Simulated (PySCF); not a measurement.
# Sg⁹⁸⁺: ionisation energy

Sg⁹⁸⁺ [He] 2s2 2p4 (3P) → Sg⁹⁹⁺ [He] 2s2 2p3 (4S), as a difference of total energies. Calculation: PySCF 2.14, in an even-tempered Gaussian basis (17 s from 95 bohr⁻², ratio 2.2; 14 p from 120 bohr⁻², ratio 2.2; 5 d from 470 bohr⁻², ratio 2.4; 5 f from 700 bohr⁻², ratio 2.4; 4 g from 1100 bohr⁻², ratio 2.4); the spin-free X2C one-electron Hamiltonian (Gaussian nucleus). Correlated levels: nothing frozen; virtual orbitals above 40 to 60 times the deepest correlated orbital energy dropped. The calculations carry no spin-orbit coupling.

| method | ionisation energy (eV) |
| --- | --- |
| UHF | 37727.1 |
| LDA | 37711.5 |
| PBE | 37732.3 |
| PBE0 | 37731.4 |
| r2SCAN | 37737.7 |
| M06-2X | 37723.7 |
| TPSS | 37740.6 |
| MP2 (all electrons) | 37729.2 |
| SCS-MP2 (all electrons) | 37729.4 |

Problem. How much does correlation contribute at MP2 (all electrons)?

Solution. 37729.2 − (37727.1) = 2.1 eV, measured against UHF.

Spin-orbit coupling is strong in these open shells (close to jj coupling). The scalar numbers leave it out and a first-order estimate fails, so it can dominate the gap to the real levels.

For this ion Breit and QED terms and the two-electron picture change, all absent here, outweigh the differences among the correlated methods.

For comparison: 35600 ± 500 eV (theoretical estimate listed by NIST; NIST Atomic Spectra Database, ionization energies).
